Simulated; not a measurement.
Gas-phase electronic energies from the program, PBE0-D4/def2-TZVP geometries. CBS: MP2 limit from def2 TZ/QZ plus the TZ coupled-cluster correction, frozen cores. Functionals use def2-TZVPP. Elements past krypton have def2 core potentials. For Sn outer-core shells are correlated without core-valence functions, which leaves a few kJ/mol of doubt a bond. One conformer a species, not always the lowest.

`CN[SiH](N)S` + `C[O][SnH]([NH2])[F]` → `N[SiH](N)S` + `C[NH][SnH]([F])[O]C`  (redistribution)

`CN[SiH](N)S`:

```xyz
13

C     1.559    1.197    0.436
N     0.855    0.225   -0.372
Si   -0.630   -0.487    0.072
N    -0.812   -1.857   -0.925
S    -2.467    0.585   -0.274
H     1.273    2.233    0.215
H     1.345    1.015    1.492
H     2.641    1.108    0.305
H     1.038    0.314   -1.360
H    -0.539   -0.645    1.550
H    -1.711   -2.292   -1.043
H    -0.050   -2.500   -1.059
H    -2.501    1.105    0.963
```

`C[O][SnH]([NH2])[F]`:

```xyz
11

C    -1.073   -0.757   -1.235
O    -1.123    0.500   -0.601
Sn    0.394    1.167    0.428
N     1.031   -0.126    1.822
F     1.897    1.228   -0.768
H    -0.412   -0.747   -2.109
H    -2.083   -1.007   -1.573
H    -0.737   -1.558   -0.563
H     0.003    2.732    0.926
H     0.310   -0.733    2.190
H     1.793   -0.700    1.484
```

`N[SiH](N)S`:

```xyz
10

N    -0.435    0.048    1.499
Si    0.302   -0.017   -0.039
N    -0.604   -1.132   -0.955
S     0.283    1.721   -1.307
H    -1.406    0.301    1.588
H     0.101    0.366    2.291
H     1.734   -0.295    0.254
H    -0.506   -1.190   -1.954
H    -0.915   -1.996   -0.543
H     1.447    2.194   -0.834
```

`C[NH][SnH]([F])[O]C`:

```xyz
14

C    -0.291   -2.161   -0.844
N    -0.316   -0.709   -0.924
Sn   -1.084    0.388    0.558
F    -0.591   -0.674    2.083
O    -0.093    2.059    0.623
C     1.316    2.070    0.538
H    -1.233   -2.646   -1.131
H     0.501   -2.555   -1.489
H    -0.057   -2.466    0.177
H    -0.531   -0.376   -1.853
H    -2.723    0.797    0.721
H     1.775    1.845    1.507
H     1.629    3.073    0.234
H     1.699    1.353   -0.199
```

```
         level  ΔE (kJ/mol)
        r2SCAN          6.3
MP2/def2-TZVPP          6.0
```

Question: What does CCSD(T)/CBS give? (An estimate is asked.)

Answer: Computed: +3.8 kJ/mol. The listed levels differ from it by 2.5, 2.2 kJ/mol.

Largest T1 diagnostic among the species: 0.014.

CCSD(T)/CBS has its own doubt, a few kJ/mol and more with outer-core shells, so smaller differences from it don't rank the levels.

Wall times of runs on species here (10 to 14 atoms): PBE0-D4/def2-TZVPP single point (4 runs), 1.8 to 4.7 s each on 2 to 4 threads, plus one NVIDIA H100 GPU for one of the runs; PBE0-D4/def2-TZVP relaxation (4 runs), 37 s to 2.1 min each on 2 to 4 threads, plus one NVIDIA H100 GPU for one of the runs; CCSD(T)/def2-TZVPP single point (4 runs), 7.5 s to 4.1 min each on 2 to 4 threads, plus one NVIDIA H100 GPU for one of the runs; PBE0-D4/def2-TZVP vibrational analysis (2 runs), 95 s to 3.1 min each on 2 to 4 threads. They ran on various AMD EPYC, Arm Neoverse and Intel Xeon processors. The hosts and some GPUs were shared, and the program was a development build.
